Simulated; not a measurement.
Input (B3LYP/def2-TZVPD):

Input:
```yaml
crystal:
  periodic: [false, false, false]
  atoms:
    - {symbol: Zr, position_ang: [0.02771711, -0.22005480, 0.34240036]}
    - {symbol: O, position_ang: [-0.05811868, -1.65909430, -0.67111565]}
    - {symbol: O, position_ang: [0.70364923, 1.37833465, -0.58152725]}
    - {symbol: O, position_ang: [-0.78411610, 1.38103364, -0.45935892]}
basis:
  gaussian:
    orbitals: def2-TZVPD
hamiltonian:
  xc: {name: B3LYP}
total_charge: -1
magnetization: {spin_polarized: true, initial_magnetization: 1}
```

Output:

```
Functional definition: B3LYP
integrals: 0.07 GiB planned
907 factors; their error is unknown
mean field: 0.81 GiB planned
mean field evaluation 1: about -7420.8368 eV, gradient 3.7e1 eV
mean field evaluation 2: about -7294.3733 eV, gradient 1.5e2 eV
mean field evaluation 4: about -7425.6490 eV, gradient 9.4e0 eV
mean field evaluation 8: about -7425.9867 eV, gradient 7.6e-2 eV
mean field evaluation 16: about -7426.0166 eV, gradient 6.9e-4 eV
mean field -7426.01658433 eV, -272.9010759393 hartree, gradient 6.6e-5 eV, S^2 0.751274; 0 other end points of the search recorded, 0 dependent functions left out
reference -7426.01680396 eV, -272.9010840105 hartree; 19, 18 occupied and 141, 142 virtual orbitals, 907 factors
Total energy: -7426.01680396 eV, -272.9010840105 hartree
```
